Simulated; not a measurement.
Consider the redistribution: `CB[SiH2]Cl` + `OB[SiH3]` → `B[SiH2]Cl` + `C[SiH2]BO`.

Program: an electronic-structure code. Geometries: PBE0-D4/def2-TZVP. ΔE: electronic, gas phase. CCSD(T)/CBS is the MP2 limit (def2-TZVPP, def2-QZVPP) plus CCSD(T) − MP2 in def2-TZVPP, frozen cores. DFT in def2-TZVPP. B3LYP here is the variant with VWN-RPA as its local correlation; programs differ in this. HSE06 is defined as in plane-wave codes. Each species was taken in one conformer, which may not be the lowest.

```csv
level,ΔE (kcal/mol),difference from CCSD(T)/CBS
revPBE-D4,4.5,1.4
B97M-V,4.9,1.8
B3LYP-D4,4.0,0.9
r2SCAN0-D4,4.0,0.9
HSE06-D4,4.4,1.3
CAM-B3LYP-D4,4.0,0.9
PBE,5.1,2.0
r2SCAN,4.3,1.2
PBE0,4.4,1.3
B3LYP,4.2,1.1
BHLYP,3.6,0.5
LC-ωPBE,3.8,0.7
CCSD(T)/def2-SVP,5.4,2.3
CCSD(T)/def2-TZVPP,3.3,0.2
HF/def2-QZVPP,2.5,-0.6
CCSD/CBS(def2),3.0,-0.1
CCSD(T)/CBS,3.1,0
```

Largest T1 diagnostic among the species: 0.014.

Leaving LDA and LC-ωPBE aside and taking each functional with its dispersion term where it has one, the values, not all of them listed here, spread over 1.6 kcal/mol, from BHLYP-D4 to PBE-D4. LDA lies +1.3 kcal/mol from PBE without D4. From BLYP to BHLYP (50 % exact exchange), in def2-TZVPP and without D4, ΔE moves by −1.1 kcal/mol.

CCSD(T)/CBS has its own doubt, a few kJ/mol and more with outer-core shells, so smaller differences from it don't rank the levels.

Wall-clock times of runs on species here (7 to 11 atoms): revPBE-D4/def2-TZVPP single point (4 runs), 1.3 to 3.1 s each; PBE0-D4/def2-TZVPP single point (4 runs), 1.6 to 4.7 s each; B97M-V/def2-TZVPP single point (4 runs), 6.5 to 16 s each; PBE0-D4/def2-TZVP vibrational analysis (4 runs), 45 s to 3 min each. They ran on 2 threads of Arm Neoverse V1 or Arm Neoverse V2. The hosts were shared, so the times are rough. The program was a development build.
